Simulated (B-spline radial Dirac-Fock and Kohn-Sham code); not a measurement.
# Lr⁷⁴⁺: scattering cross sections and density moments

System: Lr⁷⁴⁺ in the configuration [Ar] 3d10 4s1.

Method: Dirac-Fock orbitals of the configuration average with a finite nucleus. Computed with a radial atomic solver.

| Item | Value |
| --- | --- |
| Sum of ⟨r⟩ | 2.783 bohr |
| Sum of ⟨r²⟩ | 0.3869 bohr² |
| Sum of ⟨1/r⟩ | 779.65 per bohr |
| Langevin diamagnetic susceptibility | -0.306 × 10⁻⁶ cm³/mol |
| Lamb shielding (α²/3)Σ⟨1/r⟩ | 13840 ppm |

Coherent scattering is the Thomson cross section weighted by f₀², without anomalous dispersion; incoherent scattering is Klein-Nishina weighted by S. The Lamb formula is the non-relativistic shielding expression. Electron correlation is left out. A dash stands where the photon energy is too low for the impulse approximation behind that column.

```
hν (keV)  coherent (b)  incoherent (b)  incoherent per electron (b)
       1         559.1               –                            –
       2         558.0               –                            –
       5         550.7               –                            –
  8.0478         537.2               –                            –
 17.4793         467.1               –                            –
      20         444.1               –                            –
      30         351.7           3.013                        0.104
     500         5.622           7.577                        0.261
```

Incoherent scattering overtakes coherent scattering between 30 and 500 keV.
